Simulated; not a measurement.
The radium ion Ra60+, 28 electrons, occupied as [Ar] 3d10. Calculated with a radial shooting solver on a logarithmic mesh with Libxc functionals: Dirac Kohn-Sham, PBE, spin-unpolarised, spherical densities, point nucleus. Some entries of the table are withheld. Estimate them.

| orbital | occ. | eigenvalue (Ry) | <1/r> (bohr^-1) |
|---|---|---|---|
| 1s1/2 | 2 | -7918.702 | 113.8 |
| 2s1/2 | 2 | -1669.841 | 28.58 |
| 2p1/2 | 2 | -1619.022 | 28.47 |
| 2p3/2 | 4 | -1391.452 | 21.71 |
| 3s1/2 | 2 | (1) | (2) |
| 3p1/2 | 2 | -576.9411 | 10.56 |
| 3p3/2 | 4 | -522.5163 | 8.788 |
| 3d3/2 | 4 | -488.2886 | 8.663 |
| 3d5/2 | 6 | -476.7701 | 8.289 |

Answer. 
(1) 3s1/2 eigenvalue (Ry): -599.1608
(2) 3s1/2 <1/r> (bohr^-1): 10.67

Cost: the run behind this took 0.08 s (wall time) on one thread (processor not recorded).
